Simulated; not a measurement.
Values are calculated unless marked as measured or tabulated.
Trend from Ti to Rf: ionisation energy by Delta-SCF between NIST ground configurations, and size. Level of theory: Dirac Kohn-Sham, PBE, spin-unpolarised, spherical densities, point nucleus; open shells are shared between the two j in proportion to 2j + 1 (a radial shooting solver on a logarithmic mesh with Libxc functionals).

Ti: configuration [Ar] 3d2 4s2; configuration of the ion [Ar] 3d2 4s1; IE (eV) 7.347; NIST (eV) 6.828; kind exp.; -e(HOMO) (eV) 4.241 (3d5/2); outermost 4s1/2; <r> outermost (bohr) 3.51; r at 0.001 e/bohr^3 (bohr) 4.84
Zr: configuration [Kr] 4d2 5s2; configuration of the ion [Kr] 4d2 5s1; IE (eV) 7.138; NIST (eV) 6.634; kind exp.; -e(HOMO) (eV) 3.548 (4d5/2); outermost 5s1/2; <r> outermost (bohr) 3.73; r at 0.001 e/bohr^3 (bohr) 5.08
Hf: configuration [Xe] 4f14 5d2 6s2; configuration of the ion [Xe] 4f14 5d1 6s2; IE (eV) 6.500; NIST (eV) 6.825; kind exp.; -e(HOMO) (eV) 2.518 (5d5/2); outermost 6s1/2; <r> outermost (bohr) 3.45; r at 0.001 e/bohr^3 (bohr) 4.99
Rf: configuration [Rn] 5f14 6d2 7s2; configuration of the ion [Rn] 5f14 6d1 7s2; IE (eV) 5.618; NIST (eV) 6.02; kind theory; -e(HOMO) (eV) 1.836 (6d5/2); outermost 7s1/2; <r> outermost (bohr) 3.28; r at 0.001 e/bohr^3 (bohr) 4.99

Reference values: NIST Atomic Spectra Database (exp. = measured, semi-emp. = semi-empirical, theory = theoretical value adopted there). Spin polarisation and multiplet splitting are left out, so open shells lie too high by an amount that depends on their filling. Sharing an open shell by 2j + 1 raises it above the true ground level by a part of the spin-orbit splitting, which enters the differences from NIST.

Beside tabulated values, note that spin-unpolarised runs miss the spin-polarisation part of the exchange energy of open shells.

Time and hardware: 8 timed runs behind this needed 0.1 to 0.28 s of wall time each (median 0.18 s), on one thread (processor not recorded).
